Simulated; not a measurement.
Harmonic frequencies (cm⁻¹) at PBE0-D4/def2-TZVP from the program: 32, 64, 111, 141, 179, 211, 267, 495, 511, 604, 682, 712, 727, 758, 812, 842, 889, 934, 938, 954, 975, 1130, 1244, 1301, 1462, 2209, 2211, 2224, 2235, 2258, 2701, 2996, 3046.

Each molecule was computed in one conformer, which needn't be the lowest.

Q: Which molecule is it?
A. `CO[SiH2]S[SiH3]`
B. `CO[SiH]([SiH3])S`
C. `[SiH3]OC[SiH2]S`
D. `[SiH3]OCS[SiH3]`

A: C.

Wall-clock times of runs on species here: PBE0-D4/def2-TZVP vibrational analysis (4 runs), 2.4 to 10 min each. They ran on 4 threads (processor not recorded). Development build of the program.
